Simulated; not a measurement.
Reactions of C2H7ClSi2, SMILES `Cl[SiH2][SiH]1CC1`.

Calculated with an electronic-structure code (gas phase, PBE0-D4/def2-TZVP geometries, no zero-point term in ΔE). CBS: MP2 limit from def2 TZ/QZ plus the TZ coupled-cluster correction, frozen cores. This one scheme is used for every species, atoms too. Functionals use def2-TZVPP. B3LYP here is the variant with VWN-RPA as its local correlation; programs differ in this. Open shells (•) are unrestricted, without spin–orbit coupling. Spin–orbit coupling would lower the free atoms: a little for C, Cl, Si. Elements past krypton have def2 core potentials. Bonds to I are less sure, by a few kJ/mol each and by 10 to 20 or more in all where they break to atoms, as the def2 sets lack core-valence functions. Each species was taken in one conformer, which may not be the lowest.

```tsv
reaction	CCSD(T)/CBS(def2) (kJ/mol)
`Cl[SiH2][SiH]1CC1` + `[SiH3]N[SiH2]Cl` → `[SiH3]N([SiH2]Cl)[SiH2]Cl` + `C1C[SiH2]1`	-54
`Cl[SiH2][SiH]1CC1` + HCl → `Cl[SiH]1CC1` + `[SiH3]Cl`	?
`Cl[SiH2][SiH]1CC1` + `BCN[SiH3]` → `BC[SiH]1CC1` + `[SiH3]N[SiH2]Cl`	-169
`Cl[SiH2][SiH]1CC1` → `[SiH3]/C=C\[SiH2]Cl`	-20
`Cl[SiH2][SiH]1CC1` → `C1C[SiH2]1` + `[SiH]Cl`	205
`Cl[SiH2][SiH]1CC1` → 2 C• + Cl• + 7 H• + 2 Si•	4158
`Cl[SiH2][SiH]1CC1` + `FC(F)I` → `FC(I)[SiH2]Cl` + `F[SiH]1CC1`	-164
`Cl[SiH2][SiH]1CC1` + `[SiH3]CS` → `[SiH3]C[SiH2]Cl` + `S[SiH]1CC1`	?
`Cl[SiH2][SiH]1CC1` → `ClC1C[SiH2][SiH2]1`	?
`Cl[SiH2][SiH]1CC1` → `[SiH3]C1(Cl)C[SiH2]1`	160
```

Fill in the missing values. (An estimate is asked.)

The program gave: `Cl[SiH2][SiH]1CC1` + HCl → `Cl[SiH]1CC1` + `[SiH3]Cl`: -81.0 kJ/mol; `Cl[SiH2][SiH]1CC1` + `[SiH3]CS` → `[SiH3]C[SiH2]Cl` + `S[SiH]1CC1`: -118.4 kJ/mol; `Cl[SiH2][SiH]1CC1` → `ClC1C[SiH2][SiH2]1`: +94.6 kJ/mol.

Largest T1 diagnostic: 0.013, for `[SiH]Cl`.

Wall times of runs on species here (2 to 14 atoms): PBE0-D4/def2-TZVPP single point (19 runs), 0.2 to 5.5 s each on 2 to 4 threads, plus one NVIDIA H100 GPU for one of the runs; PBE0-D4/def2-TZVP vibrational analysis (15 runs), 1.5 s to 4.2 min each on 2 to 4 threads. They ran on various AMD EPYC, Arm Neoverse and Intel Xeon processors (where recorded). Some hosts and some GPUs were shared, so the times are rough. The program was a development build.
